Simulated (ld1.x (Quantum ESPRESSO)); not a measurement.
Building the RRKJ potential for bismuth (BLYP, scalar-relativistic).

ld1.x (Quantum ESPRESSO) 7.5 input, shortened:

```
&input
   title='Bi', zed=83., rel=1, dft='BLYP', iswitch=3,
   config='[Xe] 4f14 5d10 6s2 6p1.5'
 /
 &inputp
   pseudotype=2, tm=.false., rho0=0.001, lloc=1,
   nlcc=.true., new_core_ps=.true.
 /
3
5S  1  0   2.00   0.00  1.55  1.55  0.0
5D  3  2  10.00   0.00  1.20  1.20  0.0
5P  2  1   6.00   0.00  1.45  1.45  0.0
 &test
   configts(1)='5s2 5p6 5d10 6s2 6p1.5'
 /
```

Occupied shells without a wave of their own: 6p, 6s. They enter only through the test configuration that unscreens the potential, and ld1.x also counts them in the model core charge.

All-electron outer shells of the reference configuration (BLYP, scalar-relativistic, ld1.x):

| shell | level (eV) | outermost node (bohr) | outermost maximum (bohr) |
| --- | --- | --- | --- |
| 5s | -170.35 | 0.44 | 0.77 |
| 4f | -165.10 | – | 0.34 |
| 5p | -108.34 | 0.48 | 0.86 |
| 5d | -39.49 | 0.51 | 1.03 |
| 6s | -26.24 | 0.98 | 1.86 |
| 6p | -15.20 | 1.14 | 2.32 |

Task: Does this generation succeed?

Result: No. ld1.x (Quantum ESPRESSO) 7.5 stopped with "run_pseudo: Errors in PS-KS equation": the pseudo-atom solver did not find the valence states with the expected number of nodes, which is the usual sign of a ghost state. Before that it printed "Warning: n=2, l=0 expected 1 nodes, found 2".

Timing: the calculation behind this lasted 0.66 s of wall time on one thread (processor not recorded).
